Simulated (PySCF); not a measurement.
Simulated absorption spectrum

Species: Ni(CS)2(CO)2, C4NiO2S2 (singlet state).
SMILES: `[O+]#[C-]->[Ni](<-[C-]#[O+])(<-[C-]#[S+])<-[C-]#[S+]`

Method used: TDDFT wB97X-D/def2-SVPD, vertical, gas phase, core orbitals frozen in the response in PySCF. Isolated species at its PBE0-D3(BJ)/def2-SVP geometry, gas phase.

Each state is given a Gaussian of 0.5 eV full width at half maximum, with ε(max) = 2.175×10⁸ f / Δν̃ (Δν̃ the width in cm⁻¹). The width is an assumption, not a result. The curve ends short of the highest state used, and states not computed would add to its high-energy end.

```
λ (nm)  ε (L mol⁻¹ cm⁻¹)
 295.2              2896
 298.5              2166
 301.9              1678
 305.2              1401
 308.5              1259
 311.8              1202
 315.1              1193
 318.4              1205
 321.8              1224
 325.1              1236
 328.4              1239
 331.7              1229
 335.0              1206
 338.3              1170
 341.6              1123
 345.0              1063
 348.3               995
 351.6               920
 354.9               839
 358.2               756
 361.5               672
 364.9               586
 368.2               507
 371.5               433
 374.8               365
 378.1               304
 381.4               250
 384.7               204
 388.1               163
 391.4               129
 394.7               102
 398.0                80
 401.3                61
 404.6                47
 408.0                36
 411.3                27
 414.6                20
 417.9                15
 421.2                11
 424.5                 8
 427.8                 6
 431.2                 4
 434.5                 3
 437.8                 2
 441.1                 2
 444.4                 1
 447.7                 1
 451.1                 1
 454.4                 0
 457.7                 0
 461.0                 0
 464.3                 0
 467.6                 0
 470.9                 0
 474.3                 0
 477.6                 0
```

Problem. Where are the band maxima, and which computed states make them?

Solution. 327 nm (3.79 eV), ε about 1200, made up of S3 (21%), S5 (22%) and S10 (38%) (hardly more than a shoulder) (ε in L mol⁻¹ cm⁻¹; maxima over ε = 5, shares over 10%). At its high-energy end, 4.20 eV, the curve is still rising (ε about 2900, from S10, S11 and S12). The states used: S1 3.35 eV (f 0.0001); S2 3.41 eV (f 0.0000); S3 3.54 eV (f 0.0094); S4 3.62 eV (f 0.0004); S5 3.70 eV (f 0.0056); S6 3.73 eV (f 0.0017); S7 3.82 eV (f 0.0008); S8 3.84 eV (f 0.0000); S9 3.90 eV (f 0.0015); S10 3.94 eV (f 0.012); S11 4.52 eV (f 0.039); S12 4.59 eV (f 0.176); S13 4.75 eV (f 0.044); S14 4.79 eV (f 0.0002); S15 4.80 eV (f 0.0003).

Problem. What would ε be at 3.79 eV, the highest of these maxima, with half the width (0.25 eV)?

Solution. About 1260 L mol⁻¹ cm⁻¹ against 1240, a factor of about 1.0; a lone state at its own centre would give exactly 2.

Problem. On this curve, what absorbance would a 10⁻³ mol/L sample give at 405 nm over a 1 cm path?

Solution. 405 nm is 3.061 eV, where ε is about 46 L mol⁻¹ cm⁻¹, so A = ε c l ≈ 0.046 (Beer–Lambert, with the gas-phase spectrum and the assumed width).

Problem. Does any computed singlet lie in the visible range?

Solution. No computed singlet lies in the visible range (380 to 750 nm); the lowest, at 371 nm, stands 0.08 eV above its violet end (3.26 eV); a Tamm–Dancoff triplet lies at 434 nm, without intensity as long as spin–orbit coupling is left out.

Run time: the TDDFT wB97X-D/def2-SVPD run behind this (9 atoms in its input) needed 2.4 min (wall time) on one thread of Arm Neoverse N1, with a peak memory of 1 GiB. The host was shared with other jobs.
